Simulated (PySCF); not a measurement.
# At⁺: excitation energy

At⁺ [Xe] 4f14 5d10 6s2 6p4 (3P) → At⁺ [Xe] 4f14 5d10 6s1 6p5 (3P), as a difference of total energies. All numbers are calculated (PySCF 2.14, the spin-free X2C one-electron Hamiltonian (Gaussian nucleus), in cc-pVQZ-DK3 (9s8p6d3f1g, 93 functions)). Correlated levels: valence: [Xe] 4f14 5d10 frozen. The calculations carry no spin-orbit coupling.

```json
{"method": "UHF", "excitation energy (cm⁻¹)": "114830"}
{"method": "LDA", "excitation energy (cm⁻¹)": "108010"}
{"method": "PBE", "excitation energy (cm⁻¹)": "107300"}
{"method": "PBE0", "excitation energy (cm⁻¹)": "109470"}
{"method": "r2SCAN", "excitation energy (cm⁻¹)": "108910"}
{"method": "M06-2X", "excitation energy (cm⁻¹)": "111460"}
{"method": "B3LYP", "excitation energy (cm⁻¹)": "109070"}
{"method": "ROHF", "excitation energy (cm⁻¹)": "115120"}
{"method": "MP2 (valence)", "excitation energy (cm⁻¹)": "107490"}
{"method": "SCS-MP2 (valence)", "excitation energy (cm⁻¹)": "106400"}
```

Spin-orbit coupling is strong in these open shells (close to jj coupling). The scalar numbers leave it out and a first-order estimate fails, so it can dominate the gap to the real levels.
